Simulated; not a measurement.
Consider the formal exchange of groups at the Si–H bond: `O[SiH2]I` + `FC1=CCC1F` → `O[SiH](F)I` + `FC1=CCC1`.

Program: an electronic-structure code. Geometries: PBE0-D4/def2-TZVP. ΔE: electronic, gas phase. CBS: MP2 limit from def2 TZ/QZ plus the TZ coupled-cluster correction, frozen cores. Functionals use def2-TZVPP. B3LYP here is the variant with VWN-RPA as its local correlation; programs differ in this. Elements past krypton have def2 core potentials. For I outer-core shells are correlated without core-valence functions, which leaves a few kJ/mol of doubt a bond. One conformer a species, not always the lowest.

```
             level  ΔE (kJ/mol)  difference from CCSD(T)/CBS
         revPBE-D4       -214.3                         17.3
           PBE0-D4       -219.7                         11.9
          B3LYP-D4       -223.0                          8.6
            B2PLYP       -228.1                          3.5
               PBE       -213.6                         18.0
            revPBE       -211.5                         20.1
            r2SCAN       -226.3                          5.3
             B3LYP       -221.3                         10.3
           r2SCANh       -227.4                          4.2
RPA@PBE/def2-TZVPP       -216.6                         15.0
      MP2/def2-SVP       -217.4                         14.2
  CCSD(T)/def2-SVP       -205.0                         26.6
SCS-MP2/def2-TZVPP       -232.2                         -0.6
      HF/CBS(def2)       -226.9                          4.7
     MP2/CBS(def2)       -243.0                        -11.4
    CCSD/CBS(def2)       -232.4                         -0.8
       CCSD(T)/CBS       -231.6                            0
```

Largest T1 diagnostic among the species: 0.012.

At CCSD(T), def2-SVP lies +26.5 kJ/mol from the extrapolated value and def2-TZVPP +4.4 kJ/mol. From BLYP to BHLYP (50 % exact exchange), in def2-TZVPP and without D4, ΔE moves by −10.3 kJ/mol.

CCSD(T)/CBS has its own doubt, a few kJ/mol and more with outer-core shells, so smaller differences from it don't rank the levels.

Wall times of runs on species here (6 to 10 atoms): revPBE-D4/def2-TZVPP single point (4 runs), 1.8 to 9.6 s each; PBE0-D4/def2-TZVPP single point (4 runs), 2.1 to 14 s each; B3LYP-D4/def2-TZVPP single point (4 runs), 3.4 to 15 s each; CCSD(T)/def2-SVP single point (4 runs), 4.1 to 11 s each; PBE0-D4/def2-TZVP vibrational analysis (4 runs), 99 s to 5 min each; CCSD(T)/def2-TZVPP single point (4 runs), 88 s to 4.5 min each. They ran on 2 to 4 threads of various AMD EPYC and Arm Neoverse processors (where recorded). Some hosts were shared, so the times are rough. The program was a development build.
